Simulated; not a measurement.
Gas-phase electronic energies from the program, PBE0-D4/def2-TZVP geometries. CCSD(T)/CBS is the MP2 limit (def2-TZVPP, def2-QZVPP) plus CCSD(T) − MP2 in def2-TZVPP, frozen cores. Functionals use def2-TZVPP. B3LYP here is the variant with VWN-RPA as its local correlation; programs differ in this. Each species was taken in one conformer, which may not be the lowest.

Reaction (redistribution): `CC([SiH3])BF` + `C[CH]([AlH2])CO` → `C[CH]([AlH2])BF` + `CC([SiH3])CO`

```csv
level,ΔE (kcal/mol),difference from CCSD(T)/CBS
B3LYP-D4,-5.3,-0.1
B2PLYP,-5.2,0.0
r2SCAN,-5.7,-0.5
PBE0,-5.4,-0.2
HF/def2-TZVPP,-4.4,0.8
MP2/def2-TZVPP,-5.3,-0.1
CCSD(T)/def2-TZVPP,-5.2,0.0
SCS-MP2/def2-QZVPP,-5.0,0.2
MP2/CBS(def2),-5.3,-0.1
CCSD/CBS(def2),-5.1,0.1
CCSD(T)/CBS,-5.2,0
```

Largest T1 diagnostic among the species: 0.012.

In def2-TZVPP, CCSD(T) changes the Hartree–Fock value by −0.8 kcal/mol (the triples alone add −0.2 kcal/mol) and MP2 changes it by −0.9 kcal/mol.

CCSD(T)/CBS has its own doubt, a few kJ/mol and more with outer-core shells, so smaller differences from it don't rank the levels.

Wall times of runs on species here (12 to 15 atoms): PBE0-D4/def2-TZVPP single point (4 runs), 2.3 to 4 s each; CCSD(T)/def2-TZVPP single point (4 runs), 86 s to 15 min each. They ran on 4 threads of various AMD EPYC, Arm Neoverse and Intel Xeon processors. The hosts were shared, so the times are rough. The program was a development build.
